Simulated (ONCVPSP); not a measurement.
## Building the ONCV potential for thorium (PBE, scalar-relativistic).

* Element: thorium
* Generator: ONCVPSP 4.0.1
* Type: optimised norm-conserving Vanderbilt (ONCV)
* Functional: PBE
* Relativity: scalar-relativistic
* Frozen core: [Xe] 4f14 5d10
* Valence charge: 12
* Reference configuration: 6s2 6p6 6d3 7s1
* Partial waves: 6s+7s: rc 2.45 bohr, ncon 3, nbas 7, qcut 4.8 1/bohr, 2 projectors; 6p: rc 1.95 bohr, ncon 3, nbas 6, qcut 4.6 1/bohr, 2 projectors, debl 1.1 Ha; 6d: rc 4.00 bohr, ncon 3, nbas 7, qcut 3.4 1/bohr, 3 projectors, debl 2.5 Ha; f scattering state at 0.44 Ha: rc 3.85 bohr, ncon 4, nbas 8, qcut 3.3 1/bohr, 2 projectors, debl 1.5 Ha
* Local potential: polynomial inside 1.75 bohr (lpopt 5, dvloc0 0 Ha)
* Core correction: none

In the f channel the program set the typed energies aside and used -0.104, 1.396 Ha.

- Cutoffs needed: 11 Ha and 29 Ha (the cutoffs (Ha) at which the residual kinetic energy of the hardest occupied pseudo-wave falls to 1 and 0.1 mHa per electron)
- Ghost test: no bound ghost flagged; GHOST(+) flagged for s at 26.0 eV, f at 62.0 eV, p at 123.4 eV, d at 173.2 eV
- Largest excitation error: +593 meV (all-electron minus pseudo) for 5f1 6s2 6p6 6d1 7s2, out of 4 test configurations

Timing: the ONCVPSP run behind this took 8.6 s (wall time) on one thread (processor not recorded).
